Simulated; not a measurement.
TaCp2(SMe)2 (C₁₂H₁₆S₂Ta), 31 atoms. Hardware: 2 threads of AMD EPYC 7R13 on a shared host and a share (18 GiB) of an NVIDIA H100 80GB HBM3.

In the def2 sets Ta takes a core potential; there is no spin–orbit coupling. Correlated methods freeze 22 core orbitals; core or outer-core shells of Ta are correlated, in sets that lack core-valence functions. Single mean-field runs in def2-TZVP are fitted with def2-universal-jkfit.

Problem. How many basis functions does each of these runs have, and roughly what does it cost? ωB97M-V/def2-TZVP, charge 0 doublet, energy, from earlier orbitals; PBE0-D4/def2-SVP, charge 0 doublet, energy with a search over starts; PBE-D4/def2-SVP, charge 0 doublet, energy, from earlier orbitals; PBE0-D4/def2-SVP, charge 0 doublet, energy, from earlier orbitals; RPA@PBE/def2-TZVP, charge 0 doublet, energy, from earlier orbitals; PBE-D4/def2-TZVP, charge 0 doublet, energy and forces, from earlier orbitals; PBE-D4/def2-SVP, charge 0 doublet, relaxation, 8 steps; MP2/def2-TZVP, charge 0 doublet, energy, from earlier orbitals; PBE0-D4/def2-TZVP, charge 0 doublet, energy, from earlier orbitals; r2SCAN-D4/def2-TZVP, charge 0 doublet, energy, from earlier orbitals.

Solution. Other jobs shared the machine, so times can vary by a factor of up to 3.

```csv
run,functions,fitting or Cholesky vectors,wall time,peak host memory (GiB)
"PBE0-D4/def2-SVP, charge 0 doublet, energy, from earlier orbitals",316,3211,5.5 s,1.1
"PBE-D4/def2-SVP, charge 0 doublet, energy, from earlier orbitals",316,3538,6.5 s,1.1
"PBE-D4/def2-TZVP, charge 0 doublet, energy and forces, from earlier orbitals",582,1671,6.5 s,1.1
"r2SCAN-D4/def2-TZVP, charge 0 doublet, energy, from earlier orbitals",582,1671,7.5 s,1.3
"PBE0-D4/def2-TZVP, charge 0 doublet, energy, from earlier orbitals",582,1671,7.5 s,1.1
"PBE0-D4/def2-SVP, charge 0 doublet, energy with a search over starts",316,3211,8 s,1.1
"MP2/def2-TZVP, charge 0 doublet, energy, from earlier orbitals",582,3996,8.5 s,1.2
"RPA@PBE/def2-TZVP, charge 0 doublet, energy, from earlier orbitals",582,3996,9 s,4.4
"ωB97M-V/def2-TZVP, charge 0 doublet, energy, from earlier orbitals",582,1671,17 s,1.7
"PBE-D4/def2-SVP, charge 0 doublet, relaxation, 8 steps",316,3538,36 s,1
```
